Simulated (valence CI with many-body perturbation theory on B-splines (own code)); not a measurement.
**E1 transitions of Rg LXXX**

Calculated by valence CI with perturbative core correlation (CI+MBPT): four valence electrons over a frozen Dirac-Fock core [Ar] 3d10, radial functions for each j: 11 s, 11 p, 9 d, 7 f, 5 g, 2 h, 1 i, with the one-electron correlation potential Σ1, the two-electron term Σ2, the three-electron term Σ3, Breit, model QED; selected CI, second order for the rest (own B-spline code, finite nucleus).

The last digits are not significant, and no measured levels were compared; by estimate large intervals hold to a few tenths of a per cent, small ones and those within an open d or f shell to about a per cent. The start configuration was taken from a lighter ion of the sequence.

Lines 151 to 200 of 261 in falling wavelength, among levels below 2576.8 eV, chosen from the strongest by gf and those to the six lowest levels. Wavelengths and rates use the calculated energies. Electric multipoles are in the length gauge, E1 and E2 with the static RPA response of the core. Weak lines are less certain than strong ones. Lines between different terms over intervals too small for the method are left out, as are lines whose strength nearly cancels. The highest levels of a list are the least certain.

Levels are named by their leading jj configuration (3d3/2^4 stands for four electrons in 3d with j = 3/2), which in mixed levels can hold well under half, so a name can repeat and another be missing. Letters in brackets count levels of one name in rising energy.

```csv
λ vac (nm),Upper,Lower,A (s⁻¹),log gf,Branch %
1.103,(4s 4p1/2 4p3/2 4d3/2) J=2 [b],(4s^2 4p1/2 4d3/2) J=2,1.66e+13,0.18,74.9
1.102,(4s 4p1/2 4p3/2 4d3/2) J=2 [d],(4s^2 4p1/2 4d3/2) J=1,2.99e+13,0.43,45.2
1.101,(4p1/2^2 4p3/2^2) J=0,(4s 4p1/2^2 4p3/2) J=1,2.26e+13,-0.39,99.0
1.099,(4p1/2^2 4p3/2 4d3/2) J=1,(4s 4p1/2^2 4d3/2) J=2,3.42e+12,-0.73,22.5
1.099,(4s 4p1/2 4p3/2 4d3/2) J=0 [b],(4s^2 4p1/2 4d3/2) J=1,2.07e+13,-0.43,34.3
1.098,(4s 4p1/2 4p3/2^2) J=1 [a],(4s^2 4p1/2 4p3/2) J=2,6.24e+11,-1.47,2.7
1.098,(4p1/2^2 4p3/2 4d3/2) J=3,(4s 4p1/2^2 4d3/2) J=2,1.93e+13,0.39,97.2
1.098,(4s 4p1/2^2 4p3/2) J=1,(4s^2 4p1/2^2) J=0,1.66e+13,-0.05,99.0
1.098,(4s 4p1/2 4p3/2 4d3/2) J=3 [b],(4s^2 4p1/2 4d3/2) J=2,1.55e+13,0.29,47.3
1.097,(4s 4p1/2 4p3/2^2) J=2 [b],(4s^2 4p1/2 4p3/2) J=2,2.91e+13,0.42,98.5
1.097,(4p1/2^2 4p3/2 4d3/2) J=0,(4s 4p1/2^2 4d3/2) J=1,1.22e+13,-0.66,97.5
1.096,(4s 4p1/2 4p3/2 4d3/2) J=1 [b],(4s^2 4p1/2 4d3/2) J=2,1.56e+13,-0.07,45.6
1.094,(4s 4p1/2 4p3/2^2) J=1 [b],(4s^2 4p1/2 4p3/2) J=2,2.63e+13,0.15,73.1
1.094,(4s 4p1/2 4p3/2 4d5/2) J=2 [c],(4s^2 4p1/2 4d5/2) J=3,1.67e+13,0.18,78.0
1.093,(4s 4p1/2 4p3/2 4d5/2) J=1 [c],(4s^2 4p1/2 4d5/2) J=2,8.83e+12,-0.32,77.1
1.093,(4s 4p1/2 4p3/2 4d3/2) J=2 [c],(4s^2 4p1/2 4d3/2) J=2,2.44e+12,-0.66,5.6
1.092,(4s 4p1/2 4p3/2 4d3/2) J=1 [c],(4s^2 4p1/2 4d3/2) J=2,1.54e+13,-0.08,44.6
1.092,(4p1/2^2 4p3/2^2) J=2,(4s 4p1/2^2 4p3/2) J=2,1.03e+13,-0.03,43.9
1.092,(4s 4p1/2 4p3/2 4d3/2) J=3 [c],(4s^2 4p1/2 4d3/2) J=2,1.52e+13,0.28,44.1
1.092,(4p1/2^2 4p3/2 4d3/2) J=1,(4s 4p1/2^2 4d3/2) J=1,1.13e+13,-0.22,74.3
1.092,(4s 4p1/2 4p3/2 4d5/2) J=3 [d],(4s^2 4p1/2 4d5/2) J=3,1.82e+13,0.36,82.8
1.091,(4s 4p1/2 4p3/2^2) J=1 [a],(4s^2 4p1/2 4p3/2) J=1,2.23e+13,0.08,96.8
1.091,(4s 4p1/2 4p3/2 4d5/2) J=2 [c],(4s^2 4p1/2 4d5/2) J=2,2.40e+12,-0.67,11.2
1.091,(4s 4p1/2 4p3/2^2) J=2 [b],(4s^2 4p1/2 4p3/2) J=1,3.42e+11,-1.52,1.2
1.089,(4s 4p1/2 4p3/2 4d5/2) J=2 [d],(4s^2 4p1/2 4d5/2) J=3,7.72e+12,-0.16,28.3
1.088,(4s 4p1/2 4p3/2^2) J=1 [b],(4s^2 4p1/2 4p3/2) J=1,9.60e+12,-0.29,26.6
1.087,(4s 4p1/2 4p3/2 4d5/2) J=2 [d],(4s^2 4p1/2 4d5/2) J=2,1.51e+13,0.12,55.2
1.078,(4s 4p1/2 4p3/2 4d3/2) J=1 [a],(4s 4p1/2^2 4p3/2) J=1,4.53e+08,-4.63,0.1
1.078,(4s 4p1/2 4p3/2 4d3/2) J=0 [a],(4s 4p1/2^2 4p3/2) J=1,3.56e+12,-1.21,96.8
1.077,(4s 4p1/2 4p3/2 4d3/2) J=2 [a],(4s 4p1/2^2 4p3/2) J=1,1.60e+12,-0.86,28.5
1.070,(4s 4p1/2 4p3/2 4d3/2) J=1 [d],(4s^2 4p1/2 4d3/2) J=2,3.69e+11,-1.72,0.5
1.068,(4s 4p1/2 4p3/2 4d3/2) J=2 [d],(4s^2 4p1/2 4d3/2) J=2,4.04e+12,-0.46,6.1
1.056,(4s 4p1/2 4p3/2 4d3/2) J=1 [a],(4s 4p1/2^2 4p3/2) J=2,3.66e+11,-1.74,46.9
1.055,(4s 4p1/2 4p3/2 4d3/2) J=2 [a],(4s 4p1/2^2 4p3/2) J=2,2.80e+12,-0.63,50.0
1.051,(4s 4p1/2 4p3/2 4d3/2) J=3 [a],(4s 4p1/2^2 4p3/2) J=2,5.80e+11,-1.17,45.7
1.048,(4s 4p1/2 4p3/2 4d3/2) J=2 [b],(4s 4p1/2^2 4p3/2) J=1,4.02e+11,-1.48,1.8
1.042,(4s 4p1/2 4p3/2 4d3/2) J=1 [b],(4s 4p1/2^2 4p3/2) J=1,1.21e+12,-1.23,3.5
1.039,(4s 4p1/2 4p3/2 4d3/2) J=2 [c],(4s 4p1/2^2 4p3/2) J=1,1.52e+11,-1.91,0.3
1.033,(4s^2 4d3/2^2) J=2,(4s^2 4p1/2 4d3/2) J=1,4.40e+13,0.55,55.2
1.033,(4s^2 4d3/2 4d5/2) J=3,(4s^2 4p1/2 4d5/2) J=3,1.13e+13,0.10,53.2
1.031,(4s^2 4d3/2 4d5/2) J=4,(4s^2 4p1/2 4d5/2) J=3,2.33e+13,0.53,99.4
1.031,(4s^2 4d3/2 4d5/2) J=3,(4s^2 4p1/2 4d5/2) J=2,9.22e+12,0.01,43.3
1.027,(4s 4p1/2 4p3/2 4d3/2) J=2 [b],(4s 4p1/2^2 4p3/2) J=2,4.99e+12,-0.40,22.5
1.024,(4s^2 4p3/2 4d3/2) J=2,(4s^2 4p1/2 4p3/2) J=2,2.88e+13,0.35,60.2
1.023,(4s 4p1/2 4p3/2 4d3/2) J=3 [b],(4s 4p1/2^2 4p3/2) J=2,1.71e+13,0.27,52.3
1.022,(4s^2 4p3/2 4d3/2) J=3,(4s^2 4p1/2 4p3/2) J=2,3.05e+13,0.52,99.9
1.021,(4s 4p1/2 4p3/2 4d3/2) J=1 [b],(4s 4p1/2^2 4p3/2) J=2,1.70e+13,-0.10,49.5
1.021,(4s^2 4p3/2 4d3/2) J=1,(4s^2 4p1/2 4p3/2) J=2,4.87e+12,-0.64,12.1
1.019,(4s^2 4d3/2^2) J=0,(4s^2 4p1/2 4d3/2) J=1,8.07e+13,0.10,99.9
1.019,(4s 4p1/2 4p3/2 4d3/2) J=2 [c],(4s 4p1/2^2 4p3/2) J=2,4.02e+13,0.50,92.5
```

The run behind this took 3.5 min on one thread of Arm Neoverse V1. The host was shared with other jobs, which can slow a run.
